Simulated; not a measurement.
The structure below was handed to an optimiser as a first guess. CH6F2Si2 (intended: SMILES F[SiH](F)C[SiH3]), torsions set: F1-Si2-C4-Si5 = 180 deg, Si2-C4-Si5-H9 = 0 deg.

```xyz
11

F      1.9105    -0.0467    -2.2857
Si     1.1769     0.4791    -0.8610
F      0.5855     2.0441    -1.0747
C     -0.2263    -0.6702    -0.4118
Si    -1.0431    -0.0929     1.1659
H      2.1680     0.4784     0.2249
H      0.1703    -1.6959    -0.2666
H     -0.9734    -0.6768    -1.2317
H     -0.3676     1.1209     1.6473
H     -2.4593     0.2062     0.9064
H     -0.9415    -1.1462     2.1870
```
Charge 0, spin multiplicity 1.

Describe the outcome of relaxing it with PBE0/def2-TZVP, restricted.

After 24 energy evaluations the energy has fallen by 9.26 kcal/mol and the intended bonds are there. The end point (C1): minimum. The set torsions now read -175, -53°.

Final geometry:
```xyz
11

F      1.7610    -0.0247    -2.3131
Si     1.0919     0.5451    -0.9874
F      0.2887     1.8510    -1.4110
C     -0.0642    -0.6936    -0.2732
Si    -1.0562    -0.1247     1.2193
H      2.1798     0.9544    -0.0780
H      0.5249    -1.5717     0.0165
H     -0.7599    -1.0182    -1.0552
H     -0.1433     0.4218     2.2586
H     -2.0207     0.9321     0.8240
H     -1.8020    -1.2714     1.7996
```

Bonds are judged by distance (1.2 times the sum of covalent radii, 1.32 for bridging hydrogen, 1.5 where pieces are held stiffly; atoms across a flat four-ring of two O, N, S or halogen bridges, and doubly bridged s-block atoms, are not joined).
